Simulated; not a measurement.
Reactions of C2H10OSi2, SMILES `CO[SiH2]C[SiH3]`.

Isolated molecules relaxed with PBE0-D4/def2-TZVP; ΔE leaves out vibrations. CBS: MP2 limit from def2 TZ/QZ plus the TZ coupled-cluster correction, frozen cores. This one scheme is used for every species. Double bonds are as drawn, so ΔE can hold a change between cis and trans. DFT in def2-TZVPP. B3LYP here is the variant with VWN-RPA as its local correlation; programs differ in this. For Mg outer-core shells are correlated without core-valence functions, which leaves a few kJ/mol of doubt a bond. Each species was taken in one conformer, which may not be the lowest.

```tsv
reaction	CCSD(T)/CBS(def2) (kcal/mol)
`CO[SiH2]C[SiH3]` + `CS[SiH](Cl)Cl` → `[SiH3]C[SiH2]Cl` + `CO[SiH](Cl)SC`	-3.0
`CO[SiH2]C[SiH3]` + `OC1=CC1` → `[SiH3]OC1=CC1` + `CO[SiH2]C`	-18.5
`CO[SiH2]C[SiH3]` + `C#CO` → `C#CO[SiH3]` + `CO[SiH2]C`	-20.2
`CO[SiH2]C[SiH3]` + `C/C=C/O` → `C/C=C(\O)[SiH3]` + `CO[SiH2]C`	2.8
`CO[SiH2]C[SiH3]` + `C=CCN` → `C=CCN[SiH3]` + `CO[SiH2]C`	-10.9
`CO[SiH2]C[SiH3]` + `C#CCCCl` → `C#C[SiH2]C[SiH3]` + `COCCCl`	26.0
`CO[SiH2]C[SiH3]` + BH₃ → `B[SiH2]C[SiH3]` + CH₃OH	?
`CO[SiH2]C[SiH3]` + `F[SiH](F)S` → `CO[SiH2]S[SiH](F)F` + `C[SiH3]`	?
`CO[SiH2]C[SiH3]` + `N=C(O)F` → `N=C(F)O[SiH3]` + `CO[SiH2]C`	?
`CO[SiH2]C[SiH3]` + `[NH2][Mg][F]` → `F[SiH2]C[SiH3]` + `C[O][Mg][NH2]`	4.7
```

Question: Fill in the missing values. (An estimate is asked.)

Answer: The calculation gave: `CO[SiH2]C[SiH3]` + BH₃ → `B[SiH2]C[SiH3]` + CH₃OH: +27.6 kcal/mol; `CO[SiH2]C[SiH3]` + `F[SiH](F)S` → `CO[SiH2]S[SiH](F)F` + `C[SiH3]`: -15.4 kcal/mol; `CO[SiH2]C[SiH3]` + `N=C(O)F` → `N=C(F)O[SiH3]` + `CO[SiH2]C`: -14.2 kcal/mol.

Largest T1 diagnostic: 0.013, for `N=C(F)O[SiH3]`.

Wall-clock times of runs on species here (4 to 15 atoms): PBE0-D4/def2-TZVPP single point (27 runs), 0.45 to 9.5 s each on 2 to 4 threads, plus one NVIDIA H100 GPU for 3 of the runs; PBE0-D4/def2-TZVP vibrational analysis (17 runs), 3.5 s to 8.4 min each on 2 to 4 threads. They ran on various AMD EPYC, Arm Neoverse and Intel Xeon processors (where recorded). Some hosts and some GPUs were shared, and the program was a development build.
